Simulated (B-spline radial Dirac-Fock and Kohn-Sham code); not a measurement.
# Cm³⁰⁺: scattering cross sections and density moments

System: Cm³⁰⁺, configuration [Kr] 4d10 4f14 5s2 5p4.

The computed values come from an atomic code on a B-spline grid: relativistic Hartree-Fock (Dirac-Fock) wave functions, averaged over the configuration.

```
Sum of ⟨r⟩                          : 16.77 bohr
Sum of ⟨r²⟩                         : 6.671 bohr²
Sum of ⟨1/r⟩                        : 818.63 per bohr
Langevin diamagnetic susceptibility : -5.28 × 10⁻⁶ cm³/mol
Lamb shielding (α²/3)Σ⟨1/r⟩         : 14530 ppm
```

Coherent scattering is the Thomson cross section weighted by f₀², without anomalous dispersion; incoherent scattering is Klein-Nishina weighted by S. The Lamb formula is the non-relativistic shielding expression. Electron correlation is left out. A dash stands where the photon energy is too low for the impulse approximation behind that column.

| hν (keV) | coherent (b) | incoherent (b) | incoherent per electron (b) |
| --- | --- | --- | --- |
| 1 | 2884 | – | – |
| 2 | 2843 | – | – |
| 5 | 2585 | 1.928 | 0.0292 |
| 10 | 1965 | 5.501 | 0.0833 |
| 17.4793 | 1226 | 10.26 | 0.156 |
| 30 | 641.0 | 15.80 | 0.239 |
| 100 | 106.2 | 24.52 | 0.371 |
| 500 | 6.081 | 18.26 | 0.277 |

Incoherent scattering overtakes coherent scattering between 100 and 500 keV.
